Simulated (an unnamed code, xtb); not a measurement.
C4H4BClO: 6 structures ranked

6 gas-phase structures of C4H4BClO, from a drawn sample of its isomers (lower ones may exist). Each was relaxed with GFN2-xTB:

A. `Bc1cocc1Cl`, a singlet
B. `Bc1ccc(Cl)o1`, a singlet
C. `Bc1occc1Cl`, a singlet
D. `Bc1coc(Cl)c1`, a singlet
E. `Bc1cc(Cl)co1`, a singlet
F. `Bc1ccoc1Cl`, a singlet

Task: Make a reasoned guess at their ranking by r2SCAN-D4/def2-SVP single-point energy.

Result: Calculated order at r2SCAN-D4/def2-SVP: B (0.0), C (2.4), E (9.4), F (16.1), A (20.7), D (21.5) kJ/mol. Less than 1 kcal/mol parts B and C; A and D, so the order within those pairs means little.

Energies above the lowest of each column, in kJ/mol; the last columns are at PBE0-D3(BJ)/def2-SVP geometries:

```json
{"structure": "B", "GFN2-xTB": "5.1", "HF/STO-3G": "1.2", "r2SCAN-D4/def2-SVP": "0.0", "PBE0-D3(BJ)/def2-SVP": "0.0", "CCSD(T)/def2-SVP + ΔMP2/def2-TZVPP": "0.0"}
{"structure": "C", "GFN2-xTB": "0.0", "HF/STO-3G": "0.0", "r2SCAN-D4/def2-SVP": "2.4", "PBE0-D3(BJ)/def2-SVP": "1.3", "CCSD(T)/def2-SVP + ΔMP2/def2-TZVPP": "2.3"}
{"structure": "E", "GFN2-xTB": "5.1", "HF/STO-3G": "0.7", "r2SCAN-D4/def2-SVP": "9.4", "PBE0-D3(BJ)/def2-SVP": "7.9", "CCSD(T)/def2-SVP + ΔMP2/def2-TZVPP": "6.8"}
{"structure": "F", "GFN2-xTB": "16.7", "HF/STO-3G": "11.0", "r2SCAN-D4/def2-SVP": "16.1", "PBE0-D3(BJ)/def2-SVP": "13.1", "CCSD(T)/def2-SVP + ΔMP2/def2-TZVPP": "10.3"}
{"structure": "A", "GFN2-xTB": "15.7", "HF/STO-3G": "8.5", "r2SCAN-D4/def2-SVP": "20.7", "PBE0-D3(BJ)/def2-SVP": "15.9", "CCSD(T)/def2-SVP + ΔMP2/def2-TZVPP": "12.7"}
{"structure": "D", "GFN2-xTB": "20.5", "HF/STO-3G": "9.9", "r2SCAN-D4/def2-SVP": "21.5", "PBE0-D3(BJ)/def2-SVP": "17.6", "CCSD(T)/def2-SVP + ΔMP2/def2-TZVPP": "13.1"}
```

CCSD(T)/def2-SVP + ΔMP2/def2-TZVPP has B and C within 1 kcal/mol of each other at the bottom, and every level picks one of them. Flexible structures stand in one conformer each, not always the lowest. ΔMP2 is the change of the MP2 energy from the smaller to the larger basis.

Over these structures GFN2-xTB departs from r2SCAN-D4/def2-SVP by 2.7 kJ/mol on average once a common shift is removed. The r2SCAN-D4/def2-SVP energy: about 3 s on a shared host. (unnamed code, xtb 6.7.1.)

Hardware for the timed runs behind this: 2 threads of Arm Neoverse V2. The machines were shared, and the unnamed code was a development build.
